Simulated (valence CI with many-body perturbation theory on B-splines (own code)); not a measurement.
# Md⁶¹⁺: fill in the table

Method: relativistic CI+MBPT: four valence electrons over a frozen Dirac-Fock core [Kr], a basis of 7 s, 7 p, 8 d, 6 f, 4 g, 1 h functions for each j, with the one-electron correlation potential Σ1 (screened to all orders), the two-electron term Σ2, the three-electron term Σ3, Breit, model QED; selected single and double excitations, second order for the rest (own B-spline code, finite nucleus).

No measured spectrum was set against this ion. As an estimate, large intervals hold to a few tenths of a per cent, small ones and those within an open d or f shell to about a per cent. The list stops below the first excitations out of the core. Only levels of the ground parity were solved; by the run's estimate the other parity begins above the list, which can be wrong where configurations are misplaced.

```tsv
Level	E (eV)
(4d3/2^4) J=0	0.00
(4d3/2^3 4d5/2) J=1	88.40
(4d3/2^3 4d5/2) J=4	96.07
(4d3/2^3 4d5/2) J=2	?
(4d3/2^3 4d5/2) J=3	100.05
(4d3/2^2 4d5/2^2) J=2 [a]	?
(4d3/2^2 4d5/2^2) J=0	182.21
(4d3/2^2 4d5/2^2) J=4 [a]	184.38
(4d3/2^2 4d5/2^2) J=3 [a]	185.28
(4d3/2^2 4d5/2^2) J=5	187.68
(4d3/2^2 4d5/2^2) J=6	189.86
(4d3/2^2 4d5/2^2) J=1	?
(4d3/2^2 4d5/2^2) J=3 [b]	192.17
(4d3/2^2 4d5/2^2) J=4 [b]	193.26
(4d3/2^2 4d5/2^2) J=2 [b]	?
(4d3/2^2 4d5/2^2) J=2 [c]	?
(4d3/2^2 4d5/2^2) J=4 [c]	204.72
(4d3/2^2 4d5/2^2) J=2 [d]	?
```

Levels are named by their leading jj configuration (3d3/2^4 stands for four electrons in 3d with j = 3/2), which in mixed levels can hold well under half, so a name can repeat and another be missing. Letters in brackets count levels of one name in rising energy.

Question: The levels stand in rising order. What does the calculation give for the missing energies?

Answer: (4d3/2^3 4d5/2) J=2 98.34; (4d3/2^2 4d5/2^2) J=2 [a] 181.75; (4d3/2^2 4d5/2^2) J=1 190.90; (4d3/2^2 4d5/2^2) J=2 [b] 194.14; (4d3/2^2 4d5/2^2) J=2 [c] 201.70; (4d3/2^2 4d5/2^2) J=2 [d] 212.88.

Timing: the run behind this needed 79 s of wall time on one thread of Arm Neoverse N1. The host was shared with other jobs, which can slow a run.
